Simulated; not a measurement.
`[CH3][Al]([NH2])[OH]` + CH₄ → `[CH3][Al]([CH3])[NH2]` + H₂O  (formal exchange of groups at the Al–O bond)

Program: an electronic-structure code. Geometries: PBE0-D4/def2-TZVP. ΔE: electronic, gas phase. CBS: MP2 limit from def2 TZ/QZ plus the TZ coupled-cluster correction, frozen cores. This one scheme is used for every species. Functionals use def2-TZVPP. B3LYP here is the variant with VWN-RPA as its local correlation; programs differ in this. HSE06 is defined as in plane-wave codes. Each species was taken in one conformer, which may not be the lowest.

```tsv
level	ΔE (kcal/mol)	difference from CCSD(T)/CBS
LDA (SPW92)	32.3	-1.5
PBE-D4	32.1	-1.7
revPBE-D4	32.0	-1.8
BLYP-D4	34.8	1.0
B97M-V	35.0	1.2
PBE0-D4	32.5	-1.3
B3LYP-D4	35.1	1.3
r2SCANh-D4	34.8	1.0
r2SCAN0-D4	34.6	0.8
HSE06-D4	32.5	-1.3
BHLYP-D4	36.0	2.2
CAM-B3LYP-D4	35.8	2.0
ωB97X-V	34.4	0.6
B2PLYP	35.8	2.0
PBE-QIDH	34.0	0.2
PBE	32.5	-1.3
revPBE	32.5	-1.3
BLYP	35.5	1.7
r2SCAN	35.0	1.2
PBE0	32.9	-0.9
B3LYP	35.7	1.9
r2SCANh	34.9	1.1
r2SCAN0	34.8	1.0
HSE06	32.8	-1.0
LC-ωPBE	34.0	0.2
RPA@PBE/def2-TZVPP	33.8	0.0
HF/def2-SVP	37.4	3.6
MP2/def2-SVP	36.4	2.6
CCSD/def2-SVP	35.9	2.1
CCSD(T)/def2-SVP	35.6	1.8
HF/def2-TZVPP	37.6	3.8
MP2/def2-TZVPP	35.0	1.2
CCSD/def2-TZVPP	34.7	0.9
CCSD(T)/def2-TZVPP	34.3	0.5
HF/def2-QZVPP	37.7	3.9
MP2/def2-QZVPP	34.7	0.9
SCS-MP2/def2-QZVPP	35.4	1.6
HF/CBS(def2)	37.7	3.9
MP2/CBS(def2)	34.5	0.7
CCSD/CBS(def2)	34.2	0.4
CCSD(T)/CBS	33.8	0
```

Largest T1 diagnostic among the species: 0.011.

At CCSD(T), def2-SVP lies +1.8 kcal/mol from the extrapolated value and def2-TZVPP +0.5 kcal/mol. From BLYP to BHLYP (50 % exact exchange), in def2-TZVPP and without D4, ΔE moves by +1.1 kcal/mol.

CCSD(T)/CBS has its own doubt, a few kJ/mol and more with outer-core shells, so smaller differences from it don't rank the levels.

Wall-clock times of runs on species here (3 to 12 atoms): revPBE-D4/def2-TZVPP single point (4 runs), 0.2 to 2 s each; PBE0-D4/def2-TZVPP single point (4 runs), 0.2 to 2.8 s each; B3LYP-D4/def2-TZVPP single point (4 runs), 0.25 to 4.2 s each; r2SCANh-D4/def2-TZVPP single point (4 runs), 0.4 to 4.1 s each; PBE0-D4/def2-TZVP relaxation (4 runs), 0.8 to 58 s each; PBE0-D4/def2-TZVP vibrational analysis (4 runs), 0.8 s to 2.2 min each. They ran on 2 to 4 threads of Arm Neoverse V1 (where recorded). Some hosts were shared, and the program was a development build.
